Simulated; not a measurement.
C$_{2}$H$_{3}$S (SMILES [CH-]1CS1), charge -1, singlet, geometry from GFN2-xTB (a gas-phase anion, which may not be bound at this level), with bond 5-3 at 1.4 times its length; the program with CASSCF(4,3)/6-31G.

The program was given this input:
Input:
```yaml
crystal:
  periodic: [false, false, false]
  atoms:
    - {symbol: C, position_ang: [-0.08006124, -0.81117984, -0.86736060]}
    - {symbol: S, position_ang: [-0.01910505, -0.02765062, 0.83476936]}
    - {symbol: C, position_ang: [-0.01840078, 0.66796604, -0.83271756]}
    - {symbol: H, position_ang: [0.96693948, -1.19518896, -1.04221518]}
    - {symbol: H, position_ang: [1.22356621, 1.51538731, -1.18484707]}
    - {symbol: H, position_ang: [-0.93920506, 1.22361479, -1.02938693]}
basis:
  gaussian:
    orbitals: 6-31G
hamiltonian:
  xc: hf
total_charge: -1
magnetization: {spin_polarized: false}
correlation: {active_space: {window: {electrons: 4, orbitals: 3}}}
```

The log (banner, timings and long lists left out):

```
Functional definition: HF
490 factors; integrals over basis functions are off by at most 2.3e-4 eV
mean field evaluation 1: about -12916.4483 eV, gradient 2.3e1 eV
mean field evaluation 2: about -12916.4512 eV, gradient 2.3e1 eV
mean field evaluation 4: about -12918.3019 eV, gradient 2.4e0 eV
mean field evaluation 8: about -12918.3533 eV, gradient 4.9e-2 eV
mean field -12918.35302854 eV, -474.7407174246 hartree, gradient 3.0e-6 eV, S^2 0.000000; 0 other end points of the search recorded, 0 dependent functions left out
reference -12918.35302854 eV, -474.7407174246 hartree; 16, 16 occupied and 21, 21 virtual orbitals, 490 factors
state -12919.16555557 eV, -474.7705772424 hartree
the orbitals are reached from a further start. From the first start the search ends at -12918.86803556 eV, -474.7596435836 hartree
Total energy: -12919.16555557 eV, -474.7705772424 hartree
```
